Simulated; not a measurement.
Md, 101 electrons, occupied as [Rn] 5f13 7s2.

Method: scalar-relativistic Kohn-Sham, BLYP, spin-unpolarised, spherical densities, finite nucleus; Fermi nuclear charge, rms radius 5.89 fm (estimated from 0.836 A^(1/3) + 0.57 fm); computed with a radial shooting solver on a logarithmic mesh with Libxc functionals.

Energy parts (eV):
| part | energy |
|---|---|
| total | -968992.25 |
| kinetic | 1190581.20 |
| electron-nucleus | -2500303.00 |
| Hartree | 356028.96 |
| exchange-correlation | -15299.41 |

Orbitals (lengths in bohr, moments of r in powers of bohr; <r^-3> diverges for s and p1/2; r(max) is where P^2 peaks):
orbital,occ.,eigenvalue (eV),<r^-3>,r(max),<1/r>,<r^4>
1s,2,-146220.6,-,0.006776,146.7,1.170e-07
2s,2,-28371.77,-,0.04154,34.66,0.00001524
2p,6,-22699.48,71470,0.03659,27.27,0.00001546
3s,2,-7368.327,-,0.1184,12.64,0.0005362
3p,6,-5826.440,18000,0.1237,10.60,0.0006936
3d,10,-4676.497,1817,0.1016,9.713,0.0005438
4s,2,-1972.567,-,0.2626,5.542,0.01035
4p,6,-1470.928,4968,0.2854,4.740,0.01517
4d,10,-1032.768,465.5,0.2879,4.273,0.01860
4f,14,-592.4462,107.7,0.2458,3.933,0.01866
5s,2,-453.5339,-,0.5331,2.573,0.1664
5p,6,-292.0356,1295,0.5981,2.178,0.2854
5d,10,-141.3012,102.1,0.6659,1.830,0.5485
5f,13,-5.1778,12.19,0.8041,1.243,5.900
6s,2,-61.4942,-,1.117,1.082,4.157
6p,6,-25.0889,183.8,1.374,0.8135,12.82
7s,2,-4.0066,-,3.132,0.3285,450.1

The highest occupied level is 7s at -4.007 eV. Summed over all electrons, <r^2> = 86.34 bohr^2, which gives a Langevin (diamagnetic) susceptibility term of -68.4 x 10^-6 cm^3/mol. The electron density at the nucleus is 1.497e+07 e/bohr^3 (large components only).

The calculation behind this needed 0.13 s (wall time) on one thread (processor not recorded).
